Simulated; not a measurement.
H$_{5}$ClInNO$_{2}$ (SMILES N.[OH][In]([OH])[Cl]), singlet, at a GFN2-xTB geometry (such geometries of metal compounds can be far from the true shape) (core potentials on In); HF/def2-TZVPD.

Here is a job for the program.
Input:
```yaml
crystal:
  periodic: [false, false, false]
  atoms:
    - {symbol: In, position_ang: [-0.12615410, -0.14559214, 0.16084258]}
    - {symbol: Cl, position_ang: [-0.02942591, 2.10390770, -0.23998774]}
    - {symbol: O, position_ang: [0.76152249, -1.01063580, 1.66630597]}
    - {symbol: H, position_ang: [0.17894153, -1.67712499, 2.02849072]}
    - {symbol: O, position_ang: [-1.65984301, -1.14373115, -0.53240305]}
    - {symbol: H, position_ang: [-2.30747657, -0.57032872, -0.93599225]}
    - {symbol: N, position_ang: [1.52473572, -0.87353921, -1.34022354]}
    - {symbol: H, position_ang: [2.33605273, -1.05608947, -0.75688240]}
    - {symbol: H, position_ang: [1.78027762, -0.22961067, -2.08226423]}
    - {symbol: H, position_ang: [1.20741038, -1.74955250, -1.74450545]}
basis:
  gaussian:
    orbitals: def2-TZVPD
hamiltonian:
  xc: hf
```

Output, abridged:

```
Functional definition: HF
1805 factors; their error is unknown
mean field evaluation 1: about -23286.6381 eV, gradient 6.1e1 eV
mean field evaluation 2: about -23290.1983 eV, gradient 4.4e1 eV
mean field evaluation 4: about -23293.2555 eV, gradient 1.4e0 eV
mean field evaluation 8: about -23293.6140 eV, gradient 7.1e-1 eV
mean field -23293.61439065 eV, -856.0245398774 hartree, gradient 3.1e-5 eV, S^2 0.000000; 0 other end points of the search recorded, 0 dependent functions left out
reference -23293.61439065 eV, -856.0245398774 hartree; 33, 33 occupied and 231, 231 virtual orbitals, 1805 factors
Total energy: -23293.61439065 eV, -856.0245398774 hartree
```
